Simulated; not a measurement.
Program: an electronic-structure code.

Input file:

```yaml
crystal:
  periodic: [false, false, false]
  atoms:
    - { symbol: W, position_ang: [0.119371, -0.138065, -0.239264] }
    - { symbol: H, position_ang: [0.190881, -0.494521, 1.429875] }
    - { symbol: F, position_ang: [1.941753, -0.435887, -0.173564] }
    - { symbol: F, position_ang: [0.683885, 1.395131, -1.129938] }
    - { symbol: F, position_ang: [-1.17635, 0.929015, 0.537203] }
    - { symbol: F, position_ang: [0.089941, -1.989728, -0.244656] }
    - { symbol: F, position_ang: [-1.186636, -0.447619, -1.514594] }
    - { symbol: P, position_ang: [1.813287, 2.228451, 1.960801] }
    - { symbol: H, position_ang: [2.884442, 1.430528, 1.419257] }
    - { symbol: H, position_ang: [1.488546, 2.774213, 0.666666] }
    - { symbol: H, position_ang: [0.857981, 1.138281, 1.817214] }
basis:
  gaussian: { orbitals: def2-SVP }
hamiltonian:
  xc: lda
neb:
  order_check: false
  images: 0
  f_tol: 0.03
  max_iterations: 8
  initial_path: linear
  final_atoms:
    - { symbol: W, position_ang: [0.29354584, 0.3632317, -0.47624754] }
    - { symbol: H, position_ang: [0.16645828, -0.93319161, 2.75904808] }
    - { symbol: F, position_ang: [1.9026209, -0.55921254, -0.32072758] }
    - { symbol: F, position_ang: [0.29021324, 1.76136557, -1.69595026] }
    - { symbol: F, position_ang: [-1.08440001, 1.33681396, 0.28143433] }
    - { symbol: F, position_ang: [-0.47669741, -0.99305365, 0.51928651] }
    - { symbol: F, position_ang: [0.19240558, -0.62071441, -2.05351187] }
    - { symbol: P, position_ang: [1.63178471, 1.6906596, 1.09263605] }
    - { symbol: H, position_ang: [2.917428, 1.72296114, 0.4611456] }
    - { symbol: H, position_ang: [1.2309755, 3.04699885, 0.84200747] }
    - { symbol: H, position_ang: [0.64276636, -0.4260596, 3.11987921] }
```

Command:

```bash
$ dft run input.yaml --threads 4 --pin off --max-ram 5120MiB --backend cpu --events-out ev --progress --plain --runs-dir out
```

Question: Does this input run?

Answer: The program refused the input.

```
Error: invalid value for `neb.images`: must be ≥ 1; got 0
```

Time and hardware: the LDA/def2-SVP path search behind this (11 atoms in its input) lasted 0.03 s of wall time on 4 threads of Arm Neoverse V2. The host was shared, and the program was a development build.
